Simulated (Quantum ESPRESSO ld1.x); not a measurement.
Results of a calculation; reference values are marked as such.
Isoelectronic series with 76 electrons, all held in the configuration [Xe] 4f14 5d6 6s2, which need not be the ground one along the series. Code: ld1.x of Quantum ESPRESSO 7.5. Model: Dirac Kohn-Sham, BLYP, spin-unpolarised, spherical densities, point nucleus; open shells fill j = l - 1/2 first. Total energies (hartree) and mean radii <r> (bohr):

ion    E (hartree)   5d5/2   6s1/2
Os       -17282.83   1.871   3.004
Pt2+     -18446.45   1.512   2.398
Hg4+     -19658.20   1.316   2.055
Pb6+     -20918.97   1.181   1.821
Po8+     -22229.88   1.079   1.645
Rn10+    -23592.15  0.9974   1.507
Ra12+    -25007.20  0.9298   1.393
Th14+    -26476.57  0.8723   1.297
U16+     -28001.99  0.8227   1.214
Pu18+    -29585.41  0.7792   1.142
Cm20+    -31228.97  0.7406   1.079
Cf22+    -32935.09  0.7061   1.022
Fm24+    -34706.50  0.6749  0.9706
No26+    -36546.29  0.6467  0.9241

5d5/2 drops below 6s1/2 between Os and Pt2+.

Timing: 14 timed runs behind this needed 0.72 to 0.77 s of wall time each (median 0.74 s), on one thread (processor not recorded).
